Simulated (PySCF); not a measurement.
Compound: C7H10O3.
Geometry (PBE0-D3(BJ)/def2-SVP, Å), atoms numbered from 1 in this order:
```
atom  x, y, z in Å
C1     2.6462    1.4731   -1.8382
C2     1.8900    0.7996   -0.9784
C3     2.0839   -0.3993   -0.0813
C4     0.5499   -0.6001   -0.1226
C5    -0.1858   -1.0242    1.1331
O6    -1.5329   -1.2989    0.9184
C7     0.4098    0.8452   -0.6807
O8     0.1688    1.8488    0.3208
C9    -1.0827    2.0394    0.6973
O10   -2.0363    1.4058    0.3261
H11    3.7064    1.2386   -1.9673
H12    2.2286    2.2829   -2.4428
H13    2.7241   -1.2177   -0.4422
H14    2.4247   -0.1013    0.9258
H15    0.2731   -1.2944   -0.9313
H16    0.2847   -1.9500    1.5046
H17   -0.0236   -0.2624    1.9266
H18   -1.9508   -0.4781    0.6155
H19   -0.2976    1.0010   -1.5086
H20   -1.1352    2.8864    1.4110
```

Computed, not measured: PBE0-D3(BJ)/def2-SVP geometry optimisation, gas phase in PySCF 2.14.0.

Masses are those of the commonest isotopes; rigid-rotor values at the optimised geometry. The values belong to one conformer with, in the numbering `[CH2:1]=[C:2]1[CH2:3][C@@H:4]([CH2:5][OH:6])[C@H:7]1[O:8][CH:9]=[O:10]`, C3–C4–C5–O6 -174°, C4–C5–O6–H -62°, C4–C7–O8–C9 -85°, C7–O8–C9–O10 4°, C1–C2–C3–C4 -156°, C2–C3–C4–C5 -141°, C3–C4–C7–O8 -94°, C1–C2–C7–C4 157°.

(1) Give the principal moments of inertia and the rotational constants in cm⁻¹.

(2) Classify the top.

(3) What does the inertial defect say?

(4) Give the other two planar moments, Paa and Pbb, and the rms extents of the mass along the axes.

(5) List the rotational levels J(Ka,Kc) to J = 4 (K).

(6) Predict some low-J microwave lines.

Answers

(1) Ia = 252.40, Ib = 447.62, Ic = 631.47 u·Å²; 505379 MHz·u·Å²/I gives 2002, 1129 and 800.3 MHz, that is A = 0.06679, B = 0.03766, C = 0.02670 cm⁻¹.

(2) An asymmetric top: κ = (2 × 1129 − 2002 − 800.3)/(2002 − 800.3) = -0.45.

(3) Not planar: Δ = Ic − Ia − Ib = -68.56 u·Å². For a rigid frame Δ = −2 Σ m c², so Σ m c² = 34.28 u·Å² lies off the ab plane: 11.35 from hydrogen and 22.93 from heavier atoms. The atom farthest from that plane is 1.57 Å away.

(4) Paa = Σ m a² = (Ib + Ic − Ia)/2 = 413.35 and Pbb = Σ m b² = (Ia + Ic − Ib)/2 = 218.12 u·Å². With the mass M = 142.06 u, the rms extents √(P/M) along a, b and c are 1.71, 1.24, 0.49 Å.

(5) Above 0(0,0), as E/k:
J = 1: 1(0,1) 0.093, 1(1,1) 0.135, 1(1,0) 0.150
J = 2: 2(0,2) 0.274, 2(1,2) 0.304, 2(1,1) 0.351, 2(2,1) 0.477, 2(2,0) 0.481
J = 3: 3(0,3) 0.538, 3(1,3) 0.556, 3(1,2) 0.650, 3(2,2) 0.755, 3(2,1) 0.772, 3(3,1) 1.006, 3(3,0) 1.006
J = 4: 4(0,4) 0.880, 4(1,4) 0.889, 4(1,3) 1.043, 4(2,3) 1.122, 4(2,2) 1.168, 4(3,2) 1.382, 4(3,1) 1.386, 4(4,1) 1.726, 4(4,0) 1.726
The levels of one J sum to (2J + 1)J(J + 1)(A + B + C)/3.

(6) The dipole components are |μa| = 2.75 D, |μb| = 0.94 D, |μc| = 1.01 D. The squared components, which scale the intensities, stand as 1.00 : 0.12 : 0.13 (a : b : c). Some lines, for components of 0.1 D or more:

```csv
type,branch,"J(Ka,Kc)",MHz,lower level (cm⁻¹)
a,Q,"3(2,1) ← 3(2,2)",359,0.525
c,Q,"2(1,2) ← 2(0,2)",621,0.191
a,Q,"4(2,2) ← 4(2,3)",958,0.780
c,Q,"5(2,4) ← 5(1,4)",1118,1.059
c,Q,"4(2,3) ← 4(1,3)",1655,0.725
a,Q,"5(2,3) ← 5(2,4)",1906,1.096
b,R,"1(1,1) ← 0(0,0)",2803,0.000
b,R,"2(1,2) ← 1(0,1)",4403,0.064
a,Q,"5(1,4) ← 5(1,5)",4638,0.904
b,Q,"4(2,3) ← 4(1,4)",4864,0.618
c,Q,"3(3,1) ← 3(2,1)",4872,0.537
b,Q,"4(3,2) ← 4(2,3)",5417,0.780
a,R,"3(1,2) ← 2(1,1)",6226,0.244
c,Q,"5(4,2) ← 5(3,2)",6867,1.298
c,R,"2(2,0) ← 1(1,0)",6884,0.104
a,R,"4(0,4) ← 3(0,3)",7117,0.374
a,R,"4(2,2) ← 3(2,1)",8256,0.537
b,R,"5(0,5) ← 4(1,4)",8502,0.618
b,Q,"5(5,0) ← 5(4,1)",9170,1.527
a,R,"5(4,2) ← 4(4,1)",9816,1.199
b,R,"4(2,3) ← 3(1,2)",9839,0.452
c,R,"3(3,0) ← 2(2,0)",10955,0.334
b,R,"3(3,0) ← 2(2,1)",11031,0.332
c,R,"4(3,1) ← 3(2,1)",12793,0.537
b,R,"5(2,3) ← 4(1,4)",16248,0.618
b,R,"5(4,2) ← 4(3,1)",16894,0.963
c,R,"5(4,2) ← 4(3,2)",16972,0.961
b,R,"5(5,0) ← 4(4,1)",18999,1.199
```

No frequency check. These are rigid-rotor constants of the computed structure; measured ground-state constants (B0) also hold zero-point vibration.

The PBE0-D3(BJ)/def2-SVP geometry optimisation behind this (20 atoms in its input) needed 11 min (wall time) on one thread (processor not recorded).
